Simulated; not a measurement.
Computed with an electronic-structure code on PBE0-D4/def2-TZVP structures; ΔE is electronic, products minus reactants. CBS: MP2 limit from def2 TZ/QZ plus the TZ coupled-cluster correction, frozen cores. This one scheme is used for every species. Functionals use def2-TZVPP. Each species was taken in one conformer, which may not be the lowest.

Consider the formal exchange of groups at a B–Si bond: `C[Si](C)(F)BF` + `N#CN` → `N#CBF` + `C[Si](C)(N)F`.

```
          level  ΔE (kJ/mol)
        ωB97M-V       -195.5
CCSD/def2-TZVPP       -198.0
```

Question: What does CCSD(T)/CBS give? (Best estimate.)

Answer: the program gave: -199.8 kJ/mol. The listed levels differ from it by 4.3, 1.8 kJ/mol.

Largest T1 diagnostic among the species: 0.015.

From PBE to PBE0 (25 % exact exchange), in def2-TZVPP and without D4, ΔE moves by −7.2 kJ/mol.

CCSD(T)/CBS has its own doubt, a few kJ/mol and more with outer-core shells, so smaller differences from it don't rank the levels.

Wall-clock times of runs on species here: PBE0-D4/def2-TZVP vibrational analysis (3 runs), 12 s to 2.5 min each. They ran on 2 to 4 threads of Arm Neoverse N1 or Intel Xeon at 2.8 GHz (where recorded). Some shared hosts; development build.
